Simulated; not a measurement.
## Reading a saddle point

A first-order saddle point of GeH$_{3}$Br, closed shell, PBE0-D4/def2-TZVP, with one imaginary mode of 351i cm⁻¹:

```xyz
5
angstrom
Ge -0.8783 0.4884 -0.0026
Br 1.4359 -1.2388 -0.4744
H 0.1617 -1.1317 -1.1757
H -0.8095 0.1471 1.5412
H 0.0901 1.7351 0.1115
```

Computed with an electronic-structure code (basis: def2-TZVPP and def2-QZVPP); correlated methods freeze the cores. Filled d shells of the heavier atoms are correlated. The def2 sets are not built for correlating such inner shells, so the correlated values are less sure here. Extrapolation: Hartree–Fock as exp(−7.88 √X), correlation as X^−2.97.

Q: Which contacts change along the imaginary mode, and what lies on either side? (A judgement: the text doesn't fix the answer.)

A: By the calculation: The step is GeH₃Br ([GeH3][Br]) → GeH₂ + HBr (still joined by a long Ge–Br bond), with the molecules in contact on both sides. Shortening one way: Br2–H3; lengthening the same way: Ge1–Br2, Ge1–H3.
```json
{"pair": "Br2–H3", "one side (Å)": "3.12", "saddle (Å)": "1.46", "other side (Å)": "1.43"}
{"pair": "Ge1–Br2", "one side (Å)": "2.31", "saddle (Å)": "2.93", "other side (Å)": "2.76"}
{"pair": "Ge1–H3", "one side (Å)": "1.53", "saddle (Å)": "2.25", "other side (Å)": "3.27"}
```

Q: Which side is lower, and how far does the saddle lie above each? (To be estimated.)

A: Computed: The side with Ge1–Br2, Ge1–H3 short is lower by 212.8 kJ/mol; the saddle lies 230.9 kJ/mol above it and 18.1 kJ/mol above the other (CCSD(T) at an estimated basis limit (MP2 extrapolated from triple and quadruple zeta, plus CCSD(T) − MP2 in triple zeta); electronic energies).

The T1 diagnostic stays at or below 0.011.

Losses and insertions of silylenes and their heavier kin drive the gas-phase chemistry of silicon and germanium vapour deposition.

Labels in which every atom is bracketed show which atoms are joined, not bond orders.

For scale, one of the runs: CCSD(T)/def2-TZVPP, 138 basis functions, launched by `dft run in.yaml --threads 2 --pin off --events-out ev --progress --plain --max-ram 4352MiB`. Time: 8.5 s of wall clock on 2 CPU threads of an Intel Xeon 6975P-C; the host was shared. Peak host memory: 0.82 GiB.
